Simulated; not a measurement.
```xyz
9

C    -1.8810   -0.9918   -0.3949
N    -0.9133   -0.2234   -0.2742
Al    0.4265    0.8938   -0.1171
N     1.9336    0.3372    0.6165
H    -2.6554   -1.1022    0.3828
H    -2.0359   -1.6197   -1.2883
H     0.2701    2.3745   -0.6315
H     2.1112   -0.5891    0.9674
H     2.7444    0.9206    0.7393
```

The species carries charge 0 and has multiplicity 1.

Question: List the PBE/def2-TZVPP orbital energies in eV. (Estimate.)

Answer: the program gave: Occupied: -1505.87, -379.92, -379.52, -270.31, -106.19, -68.26, -68.11, -68.07, -21.95, -20.25, -14.77, -11.62, -11.47, -11.13, -9.64, -8.56, -7.44, -6.05, -5.06. Lowest empty: -1.94, -0.45, -0.11, 0.76, 1.39, 1.89, 2.14, 2.83.
